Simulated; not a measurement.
The numbers below are computed, except where a source is named.
All-electron atom: Mg2+ in [Ne].

Level of theory: scalar-relativistic Kohn-Sham, LB94 model potential, spin-unpolarised, spherical densities, finite nucleus; Fermi nuclear charge, rms radius 3.057 fm (a radial shooting solver on a logarithmic mesh with Libxc functionals).

Energy parts (eV):
part                  energy
kinetic             5469.591
electron-nucleus  -12861.777
Hartree             2401.066
(The LB94 potential has no energy functional, so no total or exchange-correlation energy is given.)

Orbitals (lengths in bohr, moments of r in powers of bohr):
orbital	occ.	eigenvalue (eV)	<1/r>
1s	2	-1318.153	11.66
2s	2	-110.8975	2.091
2p	6	-78.3006	1.982
3s	0	-26.5510	0.6042
3p	0	-20.5162	0.5321
3d	0	-13.6044	0.3746

The highest occupied level is 2p at -78.301 eV. The electron density at the nucleus is 1159 e/bohr^3 (large components only). Summed over all electrons, <r^2> = 4.767 bohr^2, which gives a Langevin (diamagnetic) susceptibility term of -3.78 x 10^-6 cm^3/mol.

The calculation behind this took 0.71 s (wall time) on one thread (processor not recorded).
